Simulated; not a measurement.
Calculated with an electronic-structure code (gas phase, PBE0-D4/def2-TZVP geometries, no zero-point term in ΔE). CCSD(T)/CBS is the MP2 limit (def2-TZVPP, def2-QZVPP) plus CCSD(T) − MP2 in def2-TZVPP, frozen cores. Functionals use def2-TZVPP. One conformer a species, not always the lowest.

Consider the redistribution: `CBC1[SiH2][SiH2]1` + `FBC[SiH3]` → `CBBF` + `[SiH3]CC1[SiH2][SiH2]1`.

Task: Is it downhill or uphill in electronic energy at CCSD(T)/CBS, and by how much? (An estimate is asked.)

Result: The calculation gave: Uphill: ΔE = +165.6 kJ/mol.

Task: What do these levels give: B2PLYP, r2SCAN, PBE0, HF/def2-TZVPP, SCS-MP2/def2-QZVPP, HF/CBS(def2)? (Best estimate.)

Result: The calculation gave: B2PLYP 165.4, r2SCAN 171.3, PBE0 165.2, HF/def2-TZVPP 160.4, SCS-MP2/def2-QZVPP 166.6, HF/CBS(def2) 160.6 kJ/mol.

Largest T1 diagnostic among the species: 0.013.

In def2-TZVPP, CCSD(T) changes the Hartree–Fock value by +5.5 kJ/mol (the triples alone add +1.7 kJ/mol) and MP2 changes it by +13.9 kJ/mol. From PBE to PBE0 (25 % exact exchange), in def2-TZVPP and without D4, ΔE moves by +4.0 kJ/mol.

Wall-clock times of runs on species here: PBE0-D4/def2-TZVP vibrational analysis (3 runs), 72 s to 3.6 min each. They ran on 2 to 4 threads of Arm Neoverse V1 or Arm Neoverse V2. Shared hosts; development build.
